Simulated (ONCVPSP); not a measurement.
Ac, ONCV: configuration errors across variants

```json
{
 "Element": "actinium (Ac)",
 "Generator": "ONCVPSP 4.0.1",
 "Type": "optimised norm-conserving Vanderbilt (ONCV)",
 "Functional": "PBE",
 "Relativity": "scalar-relativistic",
 "Frozen core": "[Xe] 4f14 5d10",
 "Valence charge": "11",
 "Reference configuration": "6s2 6p6 6d1 7s1.5 7p0.5",
 "Partial waves": "6s+7s: rc 2.50 bohr, ncon 4, nbas 8, qcut 4.3 1/bohr, 2 projectors; 6p+7p: rc 3.00 bohr, ncon 3, nbas 8, qcut 4.1 1/bohr, 2 projectors; 6d: rc 3.65 bohr, ncon 3, nbas 8, qcut 5.2 1/bohr, 2 projectors, debl 2.4 Ha; f scattering state at 0.23 Ha: rc 3.15 bohr, ncon 5, nbas 8, qcut 3.1 1/bohr, 1 projector",
 "Local potential": "polynomial inside 1.95 bohr (lpopt 5, dvloc0 0 Ha)",
 "Core correction": "Teter function, fcfact 3.5, rcfact 1.65"
}
```

In the f channel the program set the typed energies aside and used -0.021 Ha.

All-electron excitation energies from the reference (eV): (1) 6s2 6p6 6d1 7s2 7p0 -1.400; (2) 6s2 6p6 6d1 7s1 7p0 4.860; (3) 6s2 6p6 6d1 7s0 7p0 16.109; (4) 6s2 6p6 6d1 7s1 7p1 1.440.

2 further variants failed, have other tests or too few solved ones, and are left out.

Errors AE − PS in meV (a dash: test not solved or not reliable):

```csv
change,(1),(2),(3),(4),bound ghosts,GHOST(+) flags above zero
base,-0.7,-3.3,-30,-1.2,none,s
s: qcut 3.6; p: qcut 3.4; d: qcut 4.3; f: qcut 2.6,-0.8,-3.4,-32,-1.3,none,s
d: qcut 5.3,-0.7,-3.3,-30,-1.2,none,s
s: qcut 4.9; p: qcut 4.7; d: qcut 6; f: qcut 3.6,-0.7,-3.3,-29,-1.2,none,s
```

(1) Give the same row for: s: qcut 3; p: qcut 2.8; d: qcut 3.6; f: qcut 2.1.

Answers

(1) -0.9, -3.6, -36, -1.5; bound ghosts: none; GHOST(+) flags above zero: s.

Time and hardware: 5 timed runs behind this took 4.9 to 5.3 s of wall time each (median 5.1 s), on one thread (processor not recorded).
